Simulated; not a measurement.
Two isomers of CH7BOSi: A = `BOC[SiH3]`, B = `BC(O)[SiH3]`.

Isolated molecules relaxed with PBE0-D4/def2-TZVP; ΔE leaves out vibrations. CCSD(T)/CBS adds triple-zeta CCSD(T) − MP2 to the extrapolated MP2 energy (def2 sets, frozen cores). DFT in def2-TZVPP. B3LYP here is the variant with VWN-RPA as its local correlation; programs differ in this. Each species was taken in one conformer, which may not be the lowest.

**Question.** Which is lower in electronic energy at CCSD(T)/CBS, and by how much? (Estimate.)

**Answer.** The calculation gave: A, by 31.5 kcal/mol.

**Question.** Give E(B) − E(A) in kcal/mol with B2PLYP, CCSD(T)/def2-SVP, LDA (SPW92), CCSD(T)/def2-TZVPP, B3LYP-D4, ωB97M-V, r2SCAN-D4. (An estimate is asked.)

**Answer.** Computed: B2PLYP 33.1, CCSD(T)/def2-SVP 36.6, LDA (SPW92) 27.8, CCSD(T)/def2-TZVPP 32.2, B3LYP-D4 32.4, ωB97M-V 31.0, r2SCAN-D4 29.7. None reverses the order clearly.

**Question.** Does the order hold for the free energy at 298.15 K (harmonic terms from PBE0-D4)? (Estimate.)

**Answer.** Computed: Yes: G(B) − G(A) = +30.7 kcal/mol, for one conformer each.

Largest T1 diagnostic: 0.014.

At CCSD(T), def2-SVP lies +5.1 kcal/mol from the extrapolated value and def2-TZVPP +0.6 kcal/mol. From PBE to PBE0 (25 % exact exchange), in def2-TZVPP and without D4, E(B) − E(A) moves by +0.8 kcal/mol.

Wall times of runs on species here (11 atoms): PBE0-D4/def2-TZVPP single point (2 runs), 3.6 to 4.1 s each; r2SCAN-D4/def2-TZVPP single point (2 runs), 6 to 7.5 s each; wB97M-V/def2-TZVPP single point (2 runs), 14 to 17 s each; CCSD(T)/def2-TZVPP single point (2 runs), 7.7 to 7.9 min each. They ran on 2 threads of Arm Neoverse V1. The hosts were shared, and the program was a development build.
